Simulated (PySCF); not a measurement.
CH6BNO, singlet, geometry from GFN2-xTB; HF/6-31G, IEF-PCM(tetrahydrofuran) (PySCF).

The PySCF input:
```python
from pyscf import gto, scf, solvent

mol = gto.M(
    atom='''
B     0.131417   -0.022721    1.024112
H     0.320667   -0.516528    2.068896
N     0.083926   -0.839862   -0.115697
C    -0.133164   -0.468260   -1.495896
H     0.213927   -1.832676   -0.007553
H    -1.026745   -0.956453   -1.898159
H     0.722066   -0.751409   -2.118023
H    -0.269910    0.609423   -1.578541
O    -0.027990    1.318213    1.006722
H    -0.181664    1.704136    0.144296
''',
    basis='6-31g',
    charge=0,
    spin=0,
    verbose=4,
)

mf = scf.RHF(mol)
mf = mf.PCM()
mf.with_solvent.method = 'IEF-PCM'
mf.with_solvent.eps = 7.4257
mf.kernel()
mf.analyze()
```

What the program printed (banner, timings and long lists left out):

```
PySCF version 2.14.0

[INPUT] verbose = 4
[INPUT] num. atoms = 10
[INPUT] num. electrons = 32
[INPUT] charge = 0
[INPUT] spin (= nelec alpha-beta = 2S) = 0
[INPUT] symmetry False subgroup None
[INPUT] Mole.unit = angstrom
[INPUT] Symbol           X                Y                Z      unit          X                Y                Z       unit  Magmom
[INPUT]  1 B      0.131417000000  -0.022721000000   1.024112000000 AA    0.248342138112  -0.042936467276   1.935291200881 Bohr   0.0
[INPUT]  2 H      0.320667000000  -0.516528000000   2.068896000000 AA    0.605972807186  -0.976096455669   3.909646820208 Bohr   0.0
[INPUT]  3 N      0.083926000000  -0.839862000000  -0.115697000000 AA    0.158597154730  -1.587109162429  -0.218635643434 Bohr   0.0
[INPUT]  4 C     -0.133164000000  -0.468260000000  -1.495896000000 AA   -0.251643489652  -0.884883155089  -2.826833750832 Bohr   0.0
[INPUT]  5 H      0.213927000000  -1.832676000000  -0.007553000000 AA    0.404263440650  -3.463255715063  -0.014273101419 Bohr   0.0
[INPUT]  6 H     -1.026745000000  -0.956453000000  -1.898159000000 AA   -1.940266849767  -1.807434221019  -3.587000650878 Bohr   0.0
[INPUT]  7 H      0.722066000000  -0.751409000000  -2.118023000000 AA    1.364506983860  -1.419957217533  -4.002483395530 Bohr   0.0
[INPUT]  8 H     -0.269910000000   0.609423000000  -1.578541000000 AA   -0.510055978281   1.151642564011  -2.983010166397 Bohr   0.0
[INPUT]  9 O     -0.027990000000   1.318213000000   1.006722000000 AA   -0.052893434227   2.491061543841   1.902428863574 Bohr   0.0
[INPUT] 10 H     -0.181664000000   1.704136000000   0.144296000000 AA   -0.343295206693   3.220350319012   0.272679920870 Bohr   0.0

nuclear repulsion = 117.167771136497
number of shells = 32
number of NR pGTOs = 112
number of NR cGTOs = 48
basis = 6-31g
ecp = {}

******** <class 'pyscf.solvent._attach_solvent.PCMRHF'> ********
method = PCMRHF
initial guess = minao
damping factor = 0
level_shift factor = 0
DIIS = <class 'pyscf.scf.diis.CDIIS'>
diis_start_cycle = 1
diis_space = 8
diis_damp = 0
SCF conv_tol = 1e-09
SCF conv_tol_grad = None
SCF max_cycles = 50
direct_scf = True
direct_scf_tol = 1e-13
******** <class 'pyscf.solvent.pcm.PCM'> (In testing) ********

WARN: PCM is an experimental feature. It is still in testing.
Features and APIs may be changed in the future.

lebedev_order = 29 (302 grids per sphere)
eps = 7.4257
frozen = False
Set gradient conv threshold to 3.16228e-05
Initial guess from minao.
PCM E_diel = -0.000265113292218797
Solvent Energy = -0.000265113292218797
init E= -195.976128823954
  HOMO = -0.259812451316417  LUMO = 0.127639233229239  gap/eV = 10.54310
PCM E_diel = -0.0147777639433939
Solvent Energy = -0.0147777639433939
cycle= 1 E= -195.304731617725  delta_E= 0.671  |g|= 0.478  |ddm|= 2.65
  HOMO = -0.379170006757062  LUMO = 0.214162981049103  gap/eV = 16.14541
PCM E_diel = -0.0106153502144127
Solvent Energy = -0.0106153502144127
cycle= 2 E= -195.353698593917  delta_E= -0.049  |g|= 0.249  |ddm|= 0.554
  HOMO = -0.383971793779688  LUMO = 0.213002677961666  gap/eV = 16.24450
PCM E_diel = -0.0116129852682976
Solvent Energy = -0.0116129852682976
cycle= 3 E= -195.365376326241  delta_E= -0.0117  |g|= 0.0463  |ddm|= 0.189
  HOMO = -0.383290749713246  LUMO = 0.218382649808215  gap/eV = 16.37237
PCM E_diel = -0.0113389865831823
Solvent Energy = -0.0113389865831823
cycle= 4 E= -195.36604456799  delta_E= -0.000668  |g|= 0.00848  |ddm|= 0.0666
  HOMO = -0.382339967124802  LUMO = 0.218499707597679  gap/eV = 16.34968
PCM E_diel = -0.011348559472002
Solvent Energy = -0.011348559472002
cycle= 5 E= -195.366065488331  delta_E= -2.09e-05  |g|= 0.00219  |ddm|= 0.0111
  HOMO = -0.382980774009686  LUMO = 0.21826885617656  gap/eV = 16.36084
PCM E_diel = -0.0113461638476416
Solvent Energy = -0.0113461638476416
cycle= 6 E= -195.366067948852  delta_E= -2.46e-06  |g|= 0.000649  |ddm|= 0.00568
  HOMO = -0.382838974878384  LUMO = 0.218337847783503  gap/eV = 16.35885
PCM E_diel = -0.0113449415264746
Solvent Energy = -0.0113449415264746
cycle= 7 E= -195.366068120675  delta_E= -1.72e-07  |g|= 0.000192  |ddm|= 0.00111
  HOMO = -0.382874942290181  LUMO = 0.218345529745227  gap/eV = 16.36004
PCM E_diel = -0.0113435774898148
Solvent Energy = -0.0113435774898148
cycle= 8 E= -195.366068147518  delta_E= -2.68e-08  |g|= 5.03e-05  |ddm|= 0.000437
  HOMO = -0.382878685447888  LUMO = 0.218338575977356  gap/eV = 16.35995
PCM E_diel = -0.011343178433035
Solvent Energy = -0.011343178433035
cycle= 9 E= -195.366068149334  delta_E= -1.82e-09  |g|= 1.14e-05  |ddm|= 0.000111
  HOMO = -0.38287839745382  LUMO = 0.218340494937974  gap/eV = 16.36000
PCM E_diel = -0.0113430513227102
Solvent Energy = -0.0113430513227102
cycle= 10 E= -195.366068149438  delta_E= -1.04e-10  |g|= 3.19e-06  |ddm|= 2.75e-05
  HOMO = -0.382878908631292  LUMO = 0.21833970361229  gap/eV = 16.35999
PCM E_diel = -0.0113430369945238
Solvent Energy = -0.0113430369945238
Extra cycle  E= -195.366068149445  delta_E= -6.99e-12  |g|= 1.43e-06  |ddm|= 5.27e-06
converged SCF energy = -195.366068149445
**** SCF Summaries ****
Total Energy =                        -195.366068149445454
Nuclear Repulsion Energy =             117.167771136496953
One-electron Energy =                 -497.745432962094981
Two-electron Energy =                  185.222936713147078
Two-electron Coulomb Energy =          211.373661444157591
DFT Exchange-Correlation Energy =      -26.150724731010513
HOMO-LUMO gap [eV] =                    16.359991740168816
**** MO energy ****
MO #1   energy= -20.5594368532464  occ= 2
MO #2   energy= -15.544150958755   occ= 2
MO #3   energy= -11.2538631545023  occ= 2
MO #4   energy= -7.61989199821415  occ= 2
MO #5   energy= -1.36690805955359  occ= 2
MO #6   energy= -1.18401244094351  occ= 2
MO #7   energy= -0.917417260226511 occ= 2
MO #8   energy= -0.755694833886969 occ= 2
MO #9   energy= -0.702416065670251 occ= 2
MO #10  energy= -0.626426503728795 occ= 2
MO #11  energy= -0.596944599040456 occ= 2
MO #12  energy= -0.557556809236407 occ= 2
MO #13  energy= -0.532115749120937 occ= 2
MO #14  energy= -0.525297432239308 occ= 2
MO #15  energy= -0.483229641002035 occ= 2
MO #16  energy= -0.382878908631292 occ= 2
MO #17  energy= 0.21833970361229   occ= 0
MO #18  energy= 0.218857815622826  occ= 0
MO #19  energy= 0.257902548050663  occ= 0
MO #20  energy= 0.302802013961307  occ= 0
MO #21  energy= 0.326972311342025  occ= 0
MO #22  energy= 0.345823851770934  occ= 0
MO #23  energy= 0.358502005735443  occ= 0
MO #24  energy= 0.399972026222905  occ= 0
 ** Mulliken pop on meta-lowdin orthogonal AOs  **
 ** Mulliken pop  **
 ** Mulliken atomic charges  **
charge of    0B =      0.25858
charge of    1H =     -0.02665
charge of    2N =     -0.37516
charge of    3C =     -0.18158
charge of    4H =      0.23997
charge of    5H =      0.10357
charge of    6H =      0.10357
charge of    7H =      0.09878
charge of    8O =     -0.56404
charge of    9H =      0.34297
Dipole moment(X, Y, Z, Debye): -0.30657, -1.34983, -3.69896
```
